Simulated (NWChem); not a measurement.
System: CH$_{4}$AlF$_{3}$O; SMILES of its parts CO.[F][Al]([F])[F]

NWChem input:

```
start job
memory heap 200 mb stack 900 mb global 1100 mb
geometry units angstroms noautoz
  Al    -0.061780     0.608253     0.016253
  F      1.473529     1.162235    -0.325153
  F     -0.841433     1.272154     1.317535
  F     -1.013920     0.141224    -1.266275
  C     -0.016667    -2.336125    -0.054383
  O      0.568946    -1.154040     0.564126
  H      0.159630    -2.327640    -1.131305
  H     -1.085115    -2.278582     0.143306
  H      0.410813    -3.222331     0.417606
  H      1.534006    -1.132818     0.431597
end
basis spherical
  Al library def2-svp
  F library def2-svp
  C library def2-svp
  O library def2-svp
  H library def2-svp
end
dft
  xc b3lyp
  iterations 150
  mulliken
end
task dft energy
```

Output (shortened):

```
             Northwest Computational Chemistry Package (NWChem) 7.3.0
             --------------------------------------------------------

 C1  symmetry detected

                             Geometry "geometry" -> ""
                             -------------------------

 Output coordinates in angstroms (scale by  1.889725989 to convert to a.u.)

  No.       Tag          Charge          X              Y              Z
 ---- ---------------- ---------- -------------- -------------- --------------
    1 Al                  13.0000    -0.06653902     0.62324269    -0.09022239
    2 F                    9.0000     1.47792073     1.08830440    -0.51329395
    3 F                    9.0000    -0.80977095     1.46209673     1.12874782
    4 F                    9.0000    -1.04883034     0.03057429    -1.29579805
    5 C                    6.0000    -0.10052249    -2.30796381     0.19832564
    6 O                    8.0000     0.52494625    -1.07631818     0.66163847
    7 H                    1.0000     0.06063900    -2.43547863    -0.87343953
    8 H                    1.0000    -1.16415632    -2.19685825     0.39910389
    9 H                    1.0000     0.30996249    -3.14181914     0.77021830
   10 H                    1.0000     1.48825197    -1.09844943     0.51704448

 Effective nuclear repulsion energy (a.u.)     330.0671048136

                                 NWChem DFT Module
                                 -----------------

 Summary of "ao basis" -> "ao basis" (spherical)
 ------------------------------------------------------------------------------
       Tag                 Description            Shells   Functions and Types
 ---------------- ------------------------------  ------  ---------------------
 Al                         def2-svp                 8       18   4s3p1d
 F                          def2-svp                 6       14   3s2p1d
 C                          def2-svp                 6       14   3s2p1d
 O                          def2-svp                 6       14   3s2p1d
 H                          def2-svp                 3        5   2s1p

            General Information
            -------------------
          SCF calculation type: DFT
          Wavefunction type:  closed shell.
          No. of atoms     :    10
          No. of electrons :    58
           Alpha electrons :    29
            Beta electrons :    29
          Charge           :     0
          Spin multiplicity:     1
          Use of symmetry is: off; symmetry adaption is: off
          Maximum number of iterations: 150
          AO basis - number of functions:   108
                     number of shells:    50
          Convergence on energy requested:  1.00D-06
          Convergence on density requested:  1.00D-05
          Convergence on gradient requested:  5.00D-04

              XC Information
              --------------
                         B3LYP Method XC Potential
                     Hartree-Fock (Exact) Exchange  0.200
                        Slater Exchange Functional  0.800 local
                    Becke 1988 Exchange Functional  0.720 non-local
              Lee-Yang-Parr Correlation Functional  0.810
                  VWN I RPA Correlation Functional  0.190 local

             Grid Information
             ----------------
          Grid used for XC integration:  medium
          Radial quadrature: Mura-Knowles
          Angular quadrature: Lebedev.
          Tag              B.-S. Rad. Rad. Pts. Rad. Cut. Ang. Pts.
          ---              ---------- --------- --------- ---------
          Al                  1.25       88          11.0       590
          F                   0.50       49          12.0       434
          C                   0.70       49          10.0       434
          O                   0.60       49           7.0       434
          H                   0.35       45          12.0       434
          Grid pruning is: on
          Number of quadrature shells:   513
          Spatial weights used:  Erf1

      Superposition of Atomic Density Guess
      -------------------------------------

 Sum of atomic energies:        -653.98203174

      Non-variational initial energy
      ------------------------------

 Total energy =    -655.251763
 1-e energy   =   -1565.988673
 2-e energy   =     580.669805
 HOMO         =      -0.416531
 LUMO         =      -0.020857

     ---------------------------------------------
      Total Density - Mulliken Population Analysis
     ---------------------------------------------

    Atom       Charge   Shell Charges
 -----------   ------   -------------------------------------------------------
    1 Al  13    11.25   2.00  1.99  0.43  0.01  5.93  0.45  0.16  0.27
    2 F    9     9.67   1.99  1.15  0.79  3.56  2.18  0.00
    3 F    9     9.66   1.99  1.15  0.79  3.56  2.17  0.00
    4 F    9     9.67   1.99  1.15  0.79  3.56  2.18  0.00
    5 C    6     5.84   1.99  0.92  0.23  1.81  0.85  0.04
    6 O    8     8.53   1.99  1.06  0.64  2.93  1.90  0.01
    7 H    1     0.91   0.69  0.20  0.02
    8 H    1     0.92   0.69  0.20  0.02
    9 H    1     0.91   0.69  0.20  0.02
   10 H    1     0.63   0.51  0.07  0.05

   convergence    iter        energy       DeltaE   RMS-Dens  Diis-err
 ---------------- ----- ----------------- --------- --------- ---------
 d= 0,ls=0.0,diis     1   -657.4267616412 -9.87D+02  1.54D-02  1.34D+00
 d= 0,ls=0.0,diis     2   -657.3414241189  8.53D-02  7.89D-03  2.79D+00
 d= 0,ls=0.0,diis     3   -657.5691295716 -2.28D-01  7.26D-04  1.53D-02
 d= 0,ls=0.0,diis     4   -657.5699500674 -8.20D-04  3.47D-04  4.49D-03
 d= 0,ls=0.0,diis     5   -657.5703687649 -4.19D-04  9.33D-05  4.37D-04
  Resetting Diis
 d= 0,ls=0.0,diis     6   -657.5704067178 -3.80D-05  2.37D-05  1.71D-05
 d= 0,ls=0.0,diis     7   -657.5704085014 -1.78D-06  8.04D-06  5.93D-07
 d= 0,ls=0.0,diis     8   -657.5704084864  1.50D-08  4.38D-06  7.49D-07

         Total DFT energy =     -657.570408486376
      One electron energy =    -1571.373148507942
           Coulomb energy =      649.544655872835
    Exchange-Corr. energy =      -65.809020664823
 Nuclear repulsion energy =      330.067104813554

 Numeric. integr. density =       57.999997372394

                       DFT Final Molecular Orbital Analysis
                       ------------------------------------

 Vector   27  Occ=2.000000D+00  E=-3.754076D-01
              MO Center= -4.6D-03,  4.2D-01, -3.0D-01, r^2= 3.7D+00
   Bfn.  Coefficient  Atom+Function         Bfn.  Coefficient  Atom+Function
  ----- ------------  ---------------      ----- ------------  ---------------
    51      0.364438   4 F  py               23     -0.257993   2 F  py
    54     -0.258573   4 F  py               24      0.237719   2 F  pz
    38      0.206961   3 F  pz               37     -0.186234   3 F  py
    26      0.181843   2 F  py               27     -0.167892   2 F  pz
    80     -0.152273   6 O  pz               41     -0.140600   3 F  pz

 Vector   28  Occ=2.000000D+00  E=-3.674554D-01
              MO Center=  5.8D-02,  4.0D-01,  2.6D-01, r^2= 3.8D+00
   Bfn.  Coefficient  Atom+Function         Bfn.  Coefficient  Atom+Function
  ----- ------------  ---------------      ----- ------------  ---------------
    23      0.312872   2 F  py               80      0.305290   6 O  pz
    38      0.284548   3 F  pz               37     -0.264947   3 F  py
    83      0.227065   6 O  pz               26     -0.222806   2 F  py
    41     -0.197541   3 F  pz               40      0.193152   3 F  py
    51      0.190803   4 F  py               54     -0.136185   4 F  py

 Vector   29  Occ=2.000000D+00  E=-3.594335D-01
              MO Center= -2.3D-01,  9.3D-01, -2.3D-02, r^2= 3.1D+00
   Bfn.  Coefficient  Atom+Function         Bfn.  Coefficient  Atom+Function
  ----- ------------  ---------------      ----- ------------  ---------------
    36      0.384733   3 F  px               24     -0.293372   2 F  pz
    39     -0.276613   3 F  px               50     -0.273003   4 F  px
    52      0.223891   4 F  pz               27      0.215086   2 F  pz
    53      0.201764   4 F  px               23     -0.199650   2 F  py
    37      0.175262   3 F  py               55     -0.161376   4 F  pz

 Vector   30  Occ=0.000000D+00  E=-1.317510D-02
              MO Center=  8.0D-01, -8.4D-01,  2.7D-01, r^2= 5.0D+00
   Bfn.  Coefficient  Atom+Function         Bfn.  Coefficient  Atom+Function
  ----- ------------  ---------------      ----- ------------  ---------------
   105     -0.749444  10 H  s                77      0.741999   6 O  s
     4     -0.673764   1 Al s                63      0.573147   5 C  s
   100     -0.322805   9 H  s                68     -0.308549   5 C  py
    90     -0.270237   7 H  s                95     -0.248794   8 H  s
    76      0.218399   6 O  s                81      0.190116   6 O  px

 Vector   31  Occ=0.000000D+00  E= 4.440691D-02
              MO Center=  5.0D-02,  5.7D-01, -2.5D-01, r^2= 6.3D+00
   Bfn.  Coefficient  Atom+Function         Bfn.  Coefficient  Atom+Function
  ----- ------------  ---------------      ----- ------------  ---------------
     4      1.054647   1 Al s               105     -0.719893  10 H  s
    77      0.446815   6 O  s               100     -0.311464   9 H  s
    95      0.276464   8 H  s                12      0.268028   1 Al py
    68     -0.249068   5 C  py               49     -0.243492   4 F  s
    35     -0.232510   3 F  s                81      0.199392   6 O  px

[...]
```

Level: B3LYP/def2-SVP. Geometry: optimised at B3LYP/6-31G* (spherical d).
